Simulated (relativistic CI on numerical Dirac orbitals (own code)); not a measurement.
Sensitivity of the levels of Md XXVIII to α and to the nuclear radius

Calculated at this level of theory: Dirac-Coulomb-Breit CI, orbitals from a KLI potential per configuration, derivatives by finite differences, unscaled Slater integrals, QED left out (own radial code, finite nucleus).

CI space (outside the closed core [Kr] 4d10 4f14): 5s²5p⁶5d⁶, 5s²5p⁶5d⁵5f, 5s²5p⁴5d⁸, 5s²5p⁶5d⁵6s, 5s5p⁶5d⁷, 5s²5p⁶5d⁴6s², 5p⁶5d⁸, 5s5p⁶5d⁶6s. Levels of other configurations are missing.

With x = (α/α₀)² − 1 an excitation energy changes as ω = ω₀ + qx; K = 2q/ω₀ is the relative enhancement. Terms are leading LS components, so labels can repeat. The field-shift factor is F = δν/δ⟨r²⟩ for the transition from the lowest level.

Lowest level 5s²5p⁶5d⁶ ³F4.

| Level | ω₀ (cm⁻¹) | q (cm⁻¹) | K | F (GHz/fm²) |
| --- | --- | --- | --- | --- |
| 5s²5p⁶5d⁶ ³P2 | 14847 | 1374 | 0.185 | -1.99 |
| 5s²5p⁶5d⁶ ³P0 | 52079 | 9580 | 0.368 | 3.42 |
| 5s²5p⁶5d⁶ ⁵D3 | 138137 | 158500 | 2.3 | 28.9 |
| 5s²5p⁶5d⁶ ⁵D4 | 143343 | 153100 | 2.14 | 28.8 |
| 5s²5p⁶5d⁶ ⁵D1 | 147233 | 158600 | 2.15 | 29.2 |
| 5s²5p⁶5d⁶ ³G5 | 163937 | 153700 | 1.88 | 29.2 |
| 5s²5p⁶5d⁶ ³H6 | 166577 | 153700 | 1.85 | 29.3 |
| 5s²5p⁶5d⁶ ³F2 | 174550 | 155800 | 1.79 | 26 |
| 5s²5p⁶5d⁶ ³D3 | 178994 | 156300 | 1.75 | 30.3 |
| 5s²5p⁶5d⁶ ³P0 | 197073 | 151800 | 1.54 | 29.9 |
| 5s²5p⁶5d⁶ ³P1 | 206548 | 159100 | 1.54 | 30.9 |
| 5s²5p⁶5d⁶ ³D2 | 208454 | 163500 | 1.57 | 32.2 |
| 5s²5p⁶5d⁶ ¹G4 | 209789 | 159300 | 1.52 | 31.2 |

At this charge energies of transitions that change n are usually good to better than 1 %, and those within a shell (Δn = 0) to a few per cent. Terms inside the open d or f shell come out 10 to 20 % too wide with unscaled integrals.
